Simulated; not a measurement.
Values are calculated unless marked as measured or tabulated.
Ionisation of Cf, [Rn] 5f10 7s2, to Cf+, [Rn] 5f10 7s1, under several functionals. Scalar-relativistic Kohn-Sham, spin-polarised, spherical densities, finite nucleus; open shells are filled with parallel spins first (spin-orbit coupling, left out, can overturn this in heavy ions); a radial shooting solver on a logarithmic mesh with Libxc functionals.

| functional | E(Cf) (hartree) | Exc (hartree) | IE (eV) | -e(HOMO) (eV) | <r> HOMO (bohr) | IE error (eV) |
|---|---|---|---|---|---|---|
| LDA (Slater exchange, Perdew-Zunger correlation) | -32897.1738 | -514.2552 | 6.562 | 3.122 | 1.229 | +0.280 |
| BP86 | -32916.0977 | -532.9860 | 6.426 | 2.985 | 1.231 | +0.144 |
| TASK exchange with Perdew-Wang LDA correlation | -32914.6275 | -526.0954 | 5.412 | 2.008 | 1.220 | -0.870 |
| RPBE | -32913.8800 | -530.8164 | 6.182 | 2.811 | 1.229 | -0.099 |
| PBE | -32913.0336 | -529.9545 | 6.262 | 2.839 | 1.230 | -0.020 |
| PBEsol | -32905.3407 | -522.3329 | 6.244 | 2.893 | 1.230 | -0.037 |
| revPBE | -32913.6393 | -530.5735 | 6.155 | 2.806 | 1.230 | -0.127 |
| Wu-Cohen GGA | -32911.1300 | -528.0471 | 6.172 | 2.865 | 1.231 | -0.110 |
| exchange-only B88 | -32908.9839 | -525.8057 | 5.543 | 1.696 | 1.244 | -0.739 |

NIST Atomic Spectra Database: 6.282 eV (measured). Closest: PBE. The Delta-SCF values span 1.15 eV, the total energies 18.92 hartree. The highest occupied level is 5f. Open shells are spherical and high-spin; term and fine-structure splittings are not resolved. Spin-orbit splitting is averaged out at the scalar-relativistic level.

Cost: 18 timed runs behind this needed 0.46 to 0.49 s of wall time each (median 0.48 s), on one thread (processor not recorded).
